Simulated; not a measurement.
Values are calculated unless marked as measured or tabulated.
All-electron atom: Db93+ in [Ne] 3s2. Code: a radial shooting solver on a logarithmic mesh with Libxc functionals. Model: scalar-relativistic Kohn-Sham, BLYP, spin-polarised, spherical densities, finite nucleus; Fermi nuclear charge, rms radius 5.96 fm (estimated from 0.836 A^(1/3) + 0.57 fm).

Local quantities along the radius. ELF = 1/(1 + alpha^2) is the electron localisation function; alpha = (tau - tau_W)/tau_unif compares the Pauli kinetic energy density with that of the uniform gas (summed over spins). tau is taken from the large components.

```
   r/bohr * ELF (the largest magnitude, 1, reaches the edge; | marks zero)
0.0007295 |                                                      *
0.0008982 |                                                      *
 0.001106 |                                                      *
 0.001373 |                                                      *
  0.00169 |                                                      *
 0.002081 |                                                      *
 0.002582 |                                                      *
 0.003179 |                                                      *
 0.003914 |                                                      *
 0.004858 |                                                     *
 0.005981 |                                                     *
 0.007423 |                                                  *
  0.00914 |                                           *
  0.01125 |                              *
  0.01397 |                  *
   0.0172 |                *
  0.02117 |                       *
  0.02628 |                                    *
  0.03235 |                                            *
  0.03983 |                                              *
  0.04943 |                                           *
  0.06086 |                              *
  0.07494 |             *
    0.093 |            *
   0.1145 |                                 *
    0.141 |                                                  *
    0.175 |                                                     *
   0.2154 |                                                      *
   0.2652 |                                                      *
   0.3292 |                                                      *
```

On this mesh the ELF has minima near r = 0.015, 0.084 bohr, which separate the shells, and maxima near 0.040 (0.85).

The run behind this took 0.14 s (wall time) on one thread of Arm Neoverse N1. The host was shared, so the time is rough.
